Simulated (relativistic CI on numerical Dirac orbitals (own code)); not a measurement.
One change at a time: Rg XXXVII

Base calculation: Dirac-Coulomb-Breit CI, orbitals from a KLI potential per configuration, QED by a radiative potential, unscaled Slater integrals.

CI space (outside the closed core [Kr] 4d10): 4f¹⁴5s²5p⁶5d⁷, 4f¹⁴5s²5p⁶5d⁶5f, 4f¹⁴5s²5p⁵5d⁸, 4f¹⁴5s²5p⁶5d⁶5g, 4f¹⁴5s²5p⁶5d⁶6s, 4f¹⁴5s²5p⁵5d⁷5f, 4f¹⁴5s5p⁶5d⁸, 4f¹⁴5s²5p⁶5d⁵5f6s, 4f¹⁴5s²5p⁶5d⁶6p, 4f¹⁴5s²5p⁵5d⁷5g, 4f¹⁴5s5p⁶5d⁷5f, 4f¹⁴5s²5p⁶5d⁵6s6p, 4f¹⁴5s²5p⁶5d⁶6d, 4f¹⁴5s²5p⁵5d⁷6s, 4f¹⁴5s²5p⁶5d⁶7s, 4f¹³5s²5p⁶5d⁸, 4f¹⁴5s²5p⁶5d⁵6s², 4f¹⁴5s²5p⁶5d⁴5f6s², 4f¹⁴5s²5p⁶5d⁴5g6s², 4f¹⁴5s²5p⁵5d⁵5f6s², 4f¹⁴5p⁶5d⁹, 4f¹⁴5p⁵5d¹⁰, 4f¹⁴5p⁵5d⁹5f, 4f¹⁴5p⁶5d⁸6s, 4f¹⁴5p⁵5d⁹6s, 4f¹⁴5p⁵5d⁸5f6s. Double excitations out of closed p, d and f shells are left out; levels of such configurations are missing from the list, as are those of other unlisted configurations, and high levels can miss mixing partners. These lack a partner that the ground configuration has and come out too high: 4f¹⁴5s²5p⁵5d⁷5g, 4f¹³5s²5p⁶5d⁸.

Variants: (1) P86 correlation estimate; (2) configuration mixing switched off; (3) non-relativistic limit. Shifts of the energy above 4f¹⁴5s²5p⁶5d⁷ ⁴F9/2, in cm⁻¹, for the lowest level and the first level of each name with at least 55 % of one term (blank where a level changes its place among those of its configuration and J or its character, or is not in the variant):

| Level | Base | Δ(1) | Δ(2) | Δ(3) |
| --- | --- | --- | --- | --- |
| 4f¹⁴5s²5p⁶5d⁷ ⁴F9/2 | 0 | 0 | 0 | 0 |
| 4f¹⁴5s²5p⁶5d⁷ ⁴F7/2 | 282102 | -2 | -2253 | -282102 |
| 4f¹⁴5s²5p⁶5d⁷ ⁴P5/2 | 312740 | 0 | -866 | -277937 |
| 4f¹⁴5s²5p⁶5d⁷ ²H11/2 | 322837 | 0 | +1025 | -273446 |
| 4f¹⁴5s²5p⁶5d⁷ ²F7/2 | 341522 | +1 | +225 |  |
| 4f¹⁴5s²5p⁶5d⁷ ²F5/2 | 349575 | +1 | +538 |  |
| 4f¹⁴5s²5p⁶5d⁷ ²D3/2 | 404181 | -1 | -3548 |  |
| 4f¹⁴5s²5p⁶5d⁷ ⁴F5/2 | 584930 | -3 | -4701 |  |
| 4f¹⁴5s²5p⁶5d⁷ ²H9/2 | 609594 | -2 | -2107 | -560202 |
| 4f¹⁴5s²5p⁵5d⁸ ⁴G°11/2 | 1615816 | +864 | -1137 | -374923 |

At this charge energies of transitions that change n are usually good to better than 1 %, and those within a shell (Δn = 0) to a few per cent. Terms inside the open d or f shell come out 10 to 20 % too wide with unscaled integrals.

Ionisation energy from the two ground configurations alone: base 1264.13 eV; P86 correlation estimate 1266.25 eV.

LS names give the leading component of a level, which can be under half, so a name can repeat, a term be missing and a line seem to break the LS rules.

Run times: 4 timed runs behind this needed 12 to 14 s of wall time each, on one thread of Arm Neoverse V1. The hosts were shared with other jobs.
